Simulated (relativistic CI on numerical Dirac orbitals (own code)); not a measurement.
**One change at a time: Ac²⁶⁺**

Base calculation: Dirac-Coulomb-Breit CI, orbitals from a KLI potential per configuration, model QED, unscaled Slater integrals.

Configuration list (outside the closed core [Kr] 4d10): 4f14.5s2.5p, 4f14.5s.5p2, 4f14.5s2.5d, 4f14.5s.5p.5d, 4f14.5s2.5f, 4f13.5s2.5p2, 4f14.5s.5p.5f, 4f14.5s2.5g, 4f14.5p2.5d, 4f14.5s.5d2, 4f14.5s2.6s, 4f14.5s.5p.5g, 4f14.5s2.6p, 4f13.5s2.5p.5d, 4f14.5p2.6s, 4f14.5s.5p.6s, 4f14.5s.5d.6s, 4f14.5s2.6d, 4f14.5s.5p.6p, 4f14.5p2.5g, 4f14.5p3, 4f13.5p4, 4f14.5p.5d2, 4f14.5d3, 4f14.5d2.5f, 4f13.5p2.5d2, 4f14.5p.5f2, 4f14.5d.5f2, 4f14.5f3, 4f13.5p2.5f2, 4f14.5p2.5f, 4f13.5p3.5f, 4f14.5s.5d.5f. Double excitations out of closed p, d and f shells are left out; levels of such configurations are missing from the list, as are those of other unlisted configurations, and high levels can miss mixing partners. These lack a partner that the ground configuration has and come out too high: 4f13.5s2.5p.5d, 4f14.5s2.5g, 4f14.5s2.6s, 4f14.5s2.6p, 4f14.5s2.6d.

Variants: (1) P86 correlation estimate; (2) QED terms removed. Shifts of the energy above 4f14.5s2.5p 2P°_1/2, in cm⁻¹, for the lowest level and the first level of each name with at least 55 % of one term (blank where a level changes its place among those of its configuration and J or its character, or is not in the variant):

| Level | Base | Δ(1) | Δ(2) |
| --- | --- | --- | --- |
| 4f14.5s2.5p 2P°_1/2 | 0 | 0 | 0 |
| 4f14.5s2.5p 2P°_3/2 | 449077 | +11 | -192 |
| 4f14.5s.5p2 4P_1/2 | 486278 | +1399 | +4954 |
| 4f14.5s.5p2 4P_3/2 | 869779 | +1399 | +4718 |
| 4f14.5s.5p2 2D_5/2 | 912193 | +1410 | +4687 |
| 4f14.5s.5p2 2D_3/2 | 970053 | +1431 | +4634 |
| 4f14.5s.5p2 2P_1/2 | 983623 | +1409 | +4767 |
| 4f14.5s2.5d 2D_3/2 | 1256891 | +2071 | +1048 |
| 4f14.5s.5p2 2S_1/2 | 1431522 | +1413 | +4536 |
| 4f14.5s.5p2 2P_3/2 | 1449996 | +1437 | +4455 |
| 4f14.5s.5p.5d 4F°_3/2 | 1645710 | +3248 | +5706 |
| 4f13.5s2.5p2 2P°_3/2 | 1727446 | +6716 | -1615 |
| 4f13.5s2.5p2 2H°_11/2 | 1727623 | +6762 | -1679 |
| 4f13.5s2.5p2 2D°_5/2 | 1733768 | +6731 | -1629 |
| 4f14.5s.5p.5d 4D°_1/2 | 1742211 | +3282 | +5588 |
| 4f13.5s2.5p2 2G°_9/2 | 1746498 | +6762 | -1679 |
| 4f13.5s2.5p2 4F°_3/2 | 1769289 | +6747 | -1897 |
| 4f13.5s2.5p2 2P°_1/2 | 1797209 | +6719 | -1824 |
| 4f13.5s2.5p2 2H°_9/2 | 1800976 | +6762 | -1938 |
| 4f13.5s2.5p2 2D°_3/2 | 1814917 | +6464 | -3406 |
| 4f14.5p3 2D°_5/2 | 1913127 | +2792 | +8567 |
| 4f14.5p3 2P°_1/2 | 1934512 | +2674 | +9272 |

At this charge energies of transitions that change n are usually good to better than 1 %, and those within a shell (Δn = 0) to a few per cent.

Ionisation energy from the two ground configurations alone: base 800.429 eV; P86 correlation estimate 801.58 eV. The NIST ASD value (theoretical) is 820 eV. The gap of more than 2 % comes from missing correlation, or from a tabulated value that is itself an estimate.

LS names give the leading component of a level, which can be under half, so a name can repeat, a term be missing and a line seem to break the LS rules.

Time and hardware: 3 timed runs behind this took 7.5 to 8.8 s of wall time each, on one thread of Intel Xeon Platinum 8488C (Sapphire Rapids). The hosts were shared with other jobs.
